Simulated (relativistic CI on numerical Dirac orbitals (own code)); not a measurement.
# Level scheme of Po28+

These numbers are calculated, not measured: Dirac-Coulomb-Breit CI, KLI orbitals optimised for each configuration, model QED, unscaled Slater integrals (own radial code, finite nucleus).

Configurations in the expansion (outside the closed core [Ar] 3d10): 4s²4p⁶4d¹⁰4f¹⁰, 4s²4p⁶4d¹⁰4f⁹5s, 4s²4p⁶4d⁹4f¹¹, 4s²4p⁶4d¹⁰4f⁸5s², 4s²4p⁶4d¹⁰4f⁹5p, 4s²4p⁶4d¹⁰4f⁸5s5p, 4s²4p⁶4d⁸4f¹², 4s²4p⁵4d¹⁰4f¹¹, 4s²4p⁶4d⁹4f¹⁰5s, 4s²4p⁶4d¹⁰4f⁹6s, 4s4p⁶4d¹⁰4f¹¹, 4s²4p⁴4d¹⁰4f¹², 4p⁶4d¹⁰4f¹², 4s4p⁶4d⁹4f¹², 4s4p⁵4d¹⁰4f¹². Levels of other configurations are missing.

| No. | Configuration | Term | J | E (eV) | % | jj configuration (%) |
| --- | --- | --- | --- | --- | --- | --- |
| 41 | 4s²4p⁶4d¹⁰4f¹⁰ | ⁵D | 4 | 19.105 | 25 | 4f5/2^4 4f7/2^6 (58) |
| 42 | 4s²4p⁶4d¹⁰4f¹⁰ | ³L | 7 | 19.286 | 41 | 4f5/2^4 4f7/2^6 (63) |
| 43 | 4s²4p⁶4d¹⁰4f¹⁰ | ⁵D | 1 | 19.734 | 65 | 4f5/2^5 4f7/2^5 (55) |
| 44 | 4s²4p⁶4d¹⁰4f¹⁰ | ³M | 9 | 19.855 | 84 | 4f5/2^4 4f7/2^6 (99) |
| 45 | 4s²4p⁶4d¹⁰4f¹⁰ | ³F | 3 | 20.009 | 33 | 4f5/2^5 4f7/2^5 (55) |
| 46 | 4s²4p⁶4d¹⁰4f¹⁰ | ³H | 6 | 20.168 | 45 | 4f5/2^4 4f7/2^6 (64) |
| 47 | 4s²4p⁶4d¹⁰4f¹⁰ | ⁵D | 0 | 20.584 | 50 | 4f5/2^4 4f7/2^6 (83) |
| 48 | 4s²4p⁶4d¹⁰4f¹⁰ | ³G | 4 | 20.774 | 35 | 4f5/2^5 4f7/2^5 (63) |
| 49 | 4s²4p⁶4d¹⁰4f¹⁰ | ³H | 5 | 20.784 | 55 | 4f5/2^5 4f7/2^5 (65) |
| 50 | 4s²4p⁶4d¹⁰4f¹⁰ | ⁵D | 3 | 21.605 | 38 | 4f5/2^4 4f7/2^6 (68) |
| 51 | 4s²4p⁶4d¹⁰4f¹⁰ | ³F | 2 | 22.009 | 43 | 4f5/2^4 4f7/2^6 (58) |
| 52 | 4s²4p⁶4d¹⁰4f¹⁰ | ³H | 5 | 22.025 | 61 | 4f5/2^4 4f7/2^6 (67) |
| 53 | 4s²4p⁶4d¹⁰4f¹⁰ | ³K | 7 | 22.200 | 54 | 4f5/2^5 4f7/2^5 (41) |
| 54 | 4s²4p⁶4d¹⁰4f¹⁰ | ³I | 5 | 22.212 | 30 | 4f5/2^4 4f7/2^6 (50) |
| 55 | 4s²4p⁶4d¹⁰4f¹⁰ | ³F | 4 | 22.465 | 46 | 4f5/2^4 4f7/2^6 (57) |
| 56 | 4s²4p⁶4d¹⁰4f¹⁰ | ³K | 8 | 22.966 | 51 | 4f5/2^4 4f7/2^6 (58) |
| 57 | 4s²4p⁶4d¹⁰4f¹⁰ | ³G | 3 | 23.450 | 55 | 4f5/2^4 4f7/2^6 (46) |
| 58 | 4s²4p⁶4d¹⁰4f¹⁰ | ³I | 6 | 23.707 | 43 | 4f5/2^4 4f7/2^6 (70) |
| 59 | 4s²4p⁶4d¹⁰4f¹⁰ | ³P | 2 | 24.050 | 36 | 4f5/2^4 4f7/2^6 (71) |
| 60 | 4s²4p⁶4d¹⁰4f¹⁰ | ³D | 1 | 24.199 | 49 | 4f5/2^3 4f7/2^7 (89) |
| 61 | 4s²4p⁶4d¹⁰4f¹⁰ | ³M | 8 | 24.790 | 45 | 4f5/2^4 4f7/2^6 (50) |
| 62 | 4s²4p⁶4d¹⁰4f¹⁰ | ³H | 5 | 25.062 | 53 | 4f5/2^4 4f7/2^6 (67) |
| 63 | 4s²4p⁶4d¹⁰4f¹⁰ | ³H | 4 | 25.157 | 38 | 4f5/2^4 4f7/2^6 (75) |
| 64 | 4s²4p⁶4d¹⁰4f¹⁰ | ¹D | 2 | 25.265 | 35 | 4f5/2^3 4f7/2^7 (72) |
| 65 | 4s²4p⁶4d¹⁰4f¹⁰ | ¹N | 10 | 25.319 | 92 | 4f5/2^4 4f7/2^6 (93) |
| 66 | 4s²4p⁶4d¹⁰4f¹⁰ | ¹I | 6 | 25.638 | 45 | 4f5/2^5 4f7/2^5 (40) |
| 67 | 4s²4p⁶4d¹⁰4f¹⁰ | ³F | 3 | 25.896 | 56 | 4f5/2^3 4f7/2^7 (68) |
| 68 | 4s²4p⁶4d¹⁰4f¹⁰ | ³K | 6 | 26.375 | 61 | 4f5/2^4 4f7/2^6 (88) |
| 69 | 4s²4p⁶4d¹⁰4f¹⁰ | ³G | 4 | 26.630 | 45 | 4f5/2^4 4f7/2^6 (41) |
| 70 | 4s²4p⁶4d¹⁰4f¹⁰ | ³G | 4 | 26.661 | 35 | 4f5/2^4 4f7/2^6 (62) |
| 71 | 4s²4p⁶4d¹⁰4f¹⁰ | ³P | 2 | 27.029 | 23 | 4f5/2^3 4f7/2^7 (46) |
| 72 | 4s²4p⁶4d¹⁰4f¹⁰ | ³F | 3 | 27.208 | 51 | 4f5/2^3 4f7/2^7 (56) |
| 73 | 4s²4p⁶4d¹⁰4f¹⁰ | ³I | 7 | 27.881 | 41 | 4f5/2^3 4f7/2^7 (52) |
| 74 | 4s²4p⁶4d¹⁰4f¹⁰ | ³G | 5 | 28.128 | 54 | 4f5/2^4 4f7/2^6 (44) |
| 75 | 4s²4p⁶4d¹⁰4f¹⁰ | ³I | 6 | 28.767 | 47 | 4f5/2^3 4f7/2^7 (50) |
| 76 | 4s²4p⁶4d¹⁰4f¹⁰ | ³G | 3 | 28.912 | 45 | 4f5/2^5 4f7/2^5 (60) |
| 77 | 4s²4p⁶4d¹⁰4f¹⁰ | ³I | 7 | 29.017 | 47 | 4f5/2^4 4f7/2^6 (78) |
| 78 | 4s²4p⁶4d¹⁰4f¹⁰ | ¹L | 8 | 29.092 | 63 | 4f5/2^4 4f7/2^6 (54) |
| 79 | 4s²4p⁶4d¹⁰4f¹⁰ | ¹S | 0 | 29.354 | 51 | 4f5/2^4 4f7/2^6 (67) |
| 80 | 4s²4p⁶4d¹⁰4f¹⁰ | ³I | 5 | 29.523 | 43 | 4f5/2^4 4f7/2^6 (69) |
| 81 | 4s²4p⁶4d¹⁰4f¹⁰ | ³D | 1 | 29.591 | 62 | 4f5/2^5 4f7/2^5 (80) |
| 82 | 4s²4p⁶4d¹⁰4f¹⁰ | ¹F | 3 | 30.054 | 71 | 4f5/2^4 4f7/2^6 (75) |
| 83 | 4s²4p⁶4d¹⁰4f¹⁰ | ³H | 4 | 30.353 | 34 | 4f5/2^3 4f7/2^7 (46) |
| 84 | 4s²4p⁶4d¹⁰4f¹⁰ | ¹D | 2 | 30.840 | 34 | 4f5/2^5 4f7/2^5 (39) |
| 85 | 4s²4p⁶4d¹⁰4f¹⁰ | ³H | 5 | 30.957 | 46 | 4f5/2^3 4f7/2^7 (37) |
| 86 | 4s²4p⁶4d¹⁰4f¹⁰ | ³F | 2 | 31.305 | 27 | 4f5/2^3 4f7/2^7 (42) |
| 87 | 4s²4p⁶4d¹⁰4f¹⁰ | ³P | 0 | 31.683 | 98 | 4f5/2^5 4f7/2^5 (58) |
| 88 | 4s²4p⁶4d¹⁰4f¹⁰ | ¹I | 6 | 32.016 | 78 | 4f5/2^4 4f7/2^6 (68) |
| 89 | 4s²4p⁶4d¹⁰4f¹⁰ | ³D | 3 | 32.230 | 56 | 4f5/2^4 4f7/2^6 (78) |
| 90 | 4s²4p⁶4d¹⁰4f¹⁰ | ¹G | 4 | 32.317 | 50 | 4f5/2^4 4f7/2^6 (64) |
| 91 | 4s²4p⁶4d¹⁰4f¹⁰ | ¹H | 5 | 32.722 | 50 | 4f5/2^5 4f7/2^5 (55) |
| 92 | 4s²4p⁶4d¹⁰4f¹⁰ | ¹G | 4 | 33.511 | 37 | 4f5/2^3 4f7/2^7 (56) |
| 93 | 4s²4p⁶4d¹⁰4f¹⁰ | ³P | 1 | 34.317 | 67 | 4f5/2^3 4f7/2^7 (54) |
| 94 | 4s²4p⁶4d¹⁰4f¹⁰ | ³F | 2 | 34.945 | 35 | 4f5/2^2 4f7/2^8 (52) |
| 95 | 4s²4p⁶4d¹⁰4f¹⁰ | ³P | 1 | 37.259 | 82 | 4f5/2^4 4f7/2^6 (34) |
| 96 | 4s²4p⁶4d¹⁰4f¹⁰ | ³F | 2 | 37.711 | 70 | 4f5/2^4 4f7/2^6 (67) |
| 97 | 4s²4p⁶4d¹⁰4f¹⁰ | ³H | 6 | 37.962 | 78 | 4f5/2^4 4f7/2^6 (67) |
| 98 | 4s²4p⁶4d¹⁰4f¹⁰ | ³H | 4 | 38.264 | 54 | 4f5/2^4 4f7/2^6 (79) |
| 99 | 4s²4p⁶4d¹⁰4f¹⁰ | ³H | 4 | 39.691 | 40 | 4f5/2^3 4f7/2^7 (60) |
| 100 | 4s²4p⁶4d¹⁰4f¹⁰ | ¹I | 6 | 40.524 | 69 | 4f5/2^3 4f7/2^7 (53) |
| 101 | 4s²4p⁶4d¹⁰4f¹⁰ | ³F | 3 | 41.081 | 54 | 4f5/2^3 4f7/2^7 (89) |
| 102 | 4s²4p⁶4d¹⁰4f¹⁰ | ³H | 5 | 43.017 | 53 | 4f5/2^3 4f7/2^7 (83) |
| 103 | 4s²4p⁶4d¹⁰4f¹⁰ | ³P | 2 | 43.393 | 74 | 4f5/2^3 4f7/2^7 (72) |
| 104 | 4s²4p⁶4d¹⁰4f¹⁰ | ¹G | 4 | 44.004 | 94 | 4f5/2^4 4f7/2^6 (79) |
| 105 | 4s²4p⁶4d¹⁰4f¹⁰ | ³P | 0 | 44.570 | 52 | 4f5/2^2 4f7/2^8 (84) |
| 106 | 4s²4p⁶4d¹⁰4f¹⁰ | ¹D | 2 | 53.089 | 97 | 4f5/2^4 4f7/2^6 (85) |
| 107 | 4s²4p⁶4d¹⁰4f¹⁰ | ¹S | 0 | 60.762 | 96 | 4f5/2^4 4f7/2^6 (81) |
| 108 | 4f⁹(6H°)5s | ⁷H° | 8 | 122.109 | 67 | 4f7/2^3 5s (65) |
| 109 | 4f⁹(6H°)5s | ⁷H° | 7 | 124.572 | 33 | 4f7/2^3 5s (62) |
| 110 | 4f⁹(6F°)5s | ⁷F° | 6 | 126.030 | 40 | 4f7/2^3 5s (57) |

Energies count from the lowest computed level; ° marks odd parity. Percentages are summed over parent terms; the parents shown are those of the largest component, closed shells are left out there. Filled j subshells are mostly left out of the jj labels.

The mean weight of the leading LS term, summed over parents, in these 70 levels is 53 %, and that of the leading jj configuration (from the same eigenvectors) 63 %, so the LS labels are nominal.

At this charge energies of transitions that change n are usually good to better than 1 %, and those within a shell (Δn = 0) to a few per cent. Terms inside the open d or f shell come out too wide with unscaled integrals, by 10 to 20 % near the neutral atom and by less at high charge.

LS names give the leading component of a level, which can be under half, so a name can repeat, a term be missing and a line seem to break the LS rules.

Run time: the calculation behind this took 19 s of wall time on one thread (processor not recorded).
